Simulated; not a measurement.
All-electron atom: the zinc ion Zn4+ in [Ar] 3d8. Calculated with a radial shooting solver on a logarithmic mesh with Libxc functionals: scalar-relativistic Kohn-Sham, PBE, spin-unpolarised, spherical densities, finite nucleus; Fermi nuclear charge, rms radius 3.9283 fm.

Unscreened Slater integrals over Kohn-Sham orbitals (cm^-1). Empty in this configuration: 4s.

integral,value
"F0(3d,3d)",261240
"F2(3d,3d)",122990
"F4(3d,3d)",76937
"F0(3d,3p)",271350
"F2(3d,3p)",129570
"G1(3d,3p)",159040
"G3(3d,3p)",97418
"F0(3d,3s)",275750
"G2(3d,3s)",121290
"F0(3d,2p)",359420
"F2(3d,2p)",73946
"G1(3d,2p)",56765
"G3(3d,2p)",32292
"F0(3d,4s)",133140
"G2(3d,4s)",14715
"F0(3p,3p)",284430
"F2(3p,3p)",142480
"F0(3p,3s)",289040
"G1(3p,3s)",191440
"F0(3p,2p)",386010
"F2(3p,2p)",78345
"G0(3p,2p)",30284
"G2(3p,2p)",31975
"F0(3p,4s)",134830
"G1(3p,4s)",10202
"F0(3s,3s)",294090
"F0(3s,2p)",391350
"G1(3s,2p)",32436
"F0(3s,4s)",135340
"G0(3s,4s)",7447.6
"F0(2p,2p)",1010700
"F2(2p,2p)",477020
"F0(2p,4s)",147030
"G1(2p,4s)",4067.7
"F0(4s,4s)",106420

Derived for the open shells (J is the average intra-shell exchange parameter used in DFT+U). 3d: Racah B = F2/49 - 5 F4/441 = 1638 cm^-1, C = 35 F4/441 = 6106 cm^-1, C/B = 3.73, F4/F2 = 0.626, J = (F2 + F4)/14 = 14280 cm^-1.

The calculation behind this took 0.07 s (wall time) on one thread (processor not recorded).
